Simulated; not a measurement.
These are the eigenvalues of the occupied orbitals of an atom or ion with whole-number occupations (eV). Method: Dirac Kohn-Sham, LB94 model potential, spin-unpolarised, spherical densities, finite nucleus; Fermi nuclear charge, rms radius of each element as measured or else 0.836 A^(1/3) + 0.57 fm; computed with a radial shooting solver on a logarithmic mesh with Libxc functionals.

| orbital | eigenvalue |
|---|---|
| 1s1/2 | -146504.6 |
| 2s1/2 | -28655.32 |
| 2p1/2 | -27801.00 |
| 2p3/2 | -21598.67 |
| 3s1/2 | -7675.541 |
| 3p1/2 | -7268.760 |
| 3p3/2 | -5806.237 |
| 3d3/2 | -5158.199 |
| 3d5/2 | -4879.285 |
| 4s1/2 | -2279.652 |
| 4p1/2 | -2088.393 |
| 4p3/2 | -1690.752 |
| 4d3/2 | -1385.935 |
| 4d5/2 | -1315.562 |
| 4f5/2 | -914.9219 |
| 4f7/2 | -895.1001 |
| 5s1/2 | -752.7931 |
| 5p1/2 | -672.3328 |
| 5p3/2 | -564.1652 |
| 5d3/2 | -444.2579 |
| 5d5/2 | -427.6809 |
| 6s1/2 | -328.1822 |
| 5f5/2 | -288.5325 |

Which element is it, and in what charge state? The configuration may be excited. Open shells, if any, fill j = l - 1/2 first.

Answer. Z = 101, mendelevium, charge +15: Md15+ in [Hg] 5f6. The list shows which subshells hold electrons but not how many an open one holds; the 1s level, -5383.9 hartree, gives Z - s = 103.8 by -(Z - s)^2/2, which with screening and relativity narrows Z to a few neighbours, and the depths of the outer levels then fix element, charge and occupations together.

Timing: the run behind this took 0.25 s on one thread (processor not recorded).
